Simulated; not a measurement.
Species: Po XLVII. Configuration: [Kr] 4d1.75 5p0.25 (fractional occupations, a model configuration). Calculated with a radial shooting solver on a logarithmic mesh with Libxc functionals: Dirac Kohn-Sham, PBE, spin-unpolarised, spherical densities, finite nucleus; open shells fill j = l - 1/2 first; Fermi nuclear charge, rms radius 5.5628 fm.

Normalised radial functions P(r) = r R(r) (large component), r in bohr:

| r | 4d3/2 |
|---|---|
| 0.0006788 | 0.0001 |
| 0.0009887 | 0.0001 |
| 0.001452 | 0.0003 |
| 0.002131 | 0.0006 |
| 0.003104 | 0.0015 |
| 0.004557 | 0.0037 |
| 0.00669 | 0.0092 |
| 0.009744 | 0.0229 |
| 0.01431 | 0.0571 |
| 0.02083 | 0.1351 |
| 0.03059 | 0.3039 |
| 0.04491 | 0.6105 |
| 0.06541 | 1.0134 |
| 0.09603 | 1.2505 |
| 0.141 | 0.7473 |
| 0.2053 | -0.6587 |
| 0.3015 | -1.8891 |
| 0.4391 | -1.5247 |
| 0.6446 | -0.4386 |
| 0.9464 | -0.0331 |
| 1.378 | -0.0004 |

4d3/2: eigenvalue -2387.9 eV, 1 radial node at r = 0.176 bohr, <r> = 0.343 bohr, 90 % of the charge inside 0.499 bohr.

The run behind this took 0.11 s of wall time on one thread of Intel Xeon Platinum 8375C. The host was shared, so the time is rough.
